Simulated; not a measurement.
Br+, 34 electrons, occupied as [Ar] 3d10 4s2 4p4.

Calculated with a radial shooting solver on a logarithmic mesh with Libxc functionals: Dirac Kohn-Sham, PBE, spin-unpolarised, spherical densities, finite nucleus; open shells are shared between the two j in proportion to 2j + 1; Fermi nuclear charge, rms radius 4.1629 fm.

Energy parts (hartree):
part                       energy
total                 -2606.10898
kinetic                2672.36060
electron-nucleus      -6281.00348
Hartree                1094.40537
exchange-correlation    -91.87146

Orbitals (lengths in bohr, moments of r in powers of bohr; r(max) is where P^2 peaks):
| orbital | occ. | eigenvalue (hartree) | r(max) |
|---|---|---|---|
| 1s1/2 | 2 | -489.6703 | 0.02791 |
| 2s1/2 | 2 | -64.07304 | 0.1593 |
| 2p1/2 | 2 | -57.73955 | 0.1252 |
| 2p3/2 | 4 | -55.99378 | 0.1285 |
| 3s1/2 | 2 | -9.15745 | 0.4842 |
| 3p1/2 | 2 | -6.95524 | 0.4754 |
| 3p3/2 | 4 | -6.70403 | 0.4841 |
| 3d3/2 | 4 | -2.88614 | 0.4294 |
| 3d5/2 | 6 | -2.84623 | 0.4322 |
| 4s1/2 | 2 | -1.11670 | 1.407 |
| 4p1/2 | 1.33333 | -0.65610 | 1.606 |
| 4p3/2 | 2.66667 | -0.63517 | 1.636 |

The highest occupied level is 4p3/2 at -17.284 eV. Summed over all electrons, <r^2> = 31.47 bohr^2, which gives a Langevin (diamagnetic) susceptibility term of -24.9 x 10^-6 cm^3/mol. The density falls to 0.001 e/bohr^3 at r = 3.82 bohr. The electron density at the nucleus is 4.437e+04 e/bohr^3.

The calculation behind this took 0.13 s (wall time) on one thread (processor not recorded).
